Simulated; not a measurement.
A nudged elastic band was laid between two geometries of Cl3HHfO + H3P (10 atoms, charge 0, multiplicity 1).

All numbers below come from an electronic-structure code, RKS B3LYP-D4/def2-SVP.

```
movable images  : 5
climbing image  : yes
spring          : 5.0 eV/Å²
optimiser       : quadratic models (default)
start path      : through a guess of the saddle point
force threshold : 0.05 eV/Å
iteration limit : 60
end points      : relaxed
```

Initial state:

```xyz
10
Properties=species:S:1:pos:R:3
Hf -0.259 0.236 -0.120
O -0.352 0.174 1.774
H -0.400 0.158 2.732
Cl 1.985 0.446 -0.822
Cl -1.460 2.125 -0.848
Cl -1.249 -1.695 -1.049
P 1.890 -3.194 1.498
H 0.773 -3.382 0.628
H 2.539 -2.282 0.609
H 1.250 -2.148 2.231
```

Final state:

```xyz
10
Properties=species:S:1:pos:R:3
Hf 0.339 -0.374 -0.117
O -0.606 -0.659 2.004
H -1.474 -1.077 2.116
Cl 1.306 -0.405 -2.260
Cl 0.655 1.884 0.517
Cl -1.793 -1.353 -0.602
P 2.101 -1.848 1.144
H 1.325 -3.030 0.906
H 3.007 -2.077 0.069
H -0.145 -0.626 2.856
```

Task: Which bonds break or form, and what moves?

Result: Bonds broken: P7–H10. Bonds formed: Hf1–P7, O2–H10. Cl3HHfO + H3P becomes Cl3H4HfOP.

Task: Give the energies along the band, and the barrier.

Result: It converged. The highest image is number 2 of 0 to 6, 1.50 eV above the first end and 0.74 eV above the last; the last end lies 0.76 eV above the first. Neighbouring images differ by up to 1.3 eV, so the band resolves the path poorly. A vibrational analysis at the climbing image gives one clearly imaginary mode, 1158i cm⁻¹: a first-order saddle point. The orbitals stay closed-shell, which can raise the energy where a bond breaks towards radicals; this wasn't checked here.

| image | path coordinate (Å) | energy (eV) | P7–H10 (Å) | Hf1–P7 (Å) | O2–H10 (Å) |
| --- | --- | --- | --- | --- | --- |
| 0 | 0.00 | 0.00 | 1.43 | 4.36 | 2.86 |
| 1 | 1.04 | 0.20 | 1.43 | 3.69 | 2.10 |
| 2 | 2.09 | 1.50 | 1.76 | 3.02 | 1.19 |
| 3 | 3.21 | 0.93 | 2.41 | 2.71 | 0.98 |
| 4 | 4.32 | 0.83 | 2.60 | 2.65 | 0.97 |
| 5 | 5.44 | 0.80 | 2.73 | 2.64 | 0.97 |
| 6 | 6.56 | 0.76 | 3.08 | 2.62 | 0.97 |

Task: What is the geometry of the highest image?

Result: 
```xyz
10
Properties=species:S:1:pos:R:3:forces:R:3
Hf 0.103 -0.381 -0.063 0.00 0.00 0.00
O -0.065 -0.262 2.027 0.01 -0.02 0.02
H -0.490 0.262 2.722 -0.01 0.02 -0.01
Cl 2.030 0.186 -1.287 0.00 0.00 0.00
Cl -1.099 1.659 -0.145 0.00 0.00 0.00
Cl -1.318 -1.850 -1.217 0.00 0.00 0.00
P 1.529 -2.573 1.439 0.00 0.00 0.00
H 0.845 -3.273 0.405 0.00 0.00 0.00
H 2.601 -2.077 0.648 0.00 0.00 0.00
H 0.580 -1.255 2.105 0.00 0.00 -0.01
```

The band took 26 iterations and roughly 30 core-minutes.

The run took 8 min on 4 threads of Arm Neoverse V1, with other jobs on the host, peak memory 0.42 GiB.
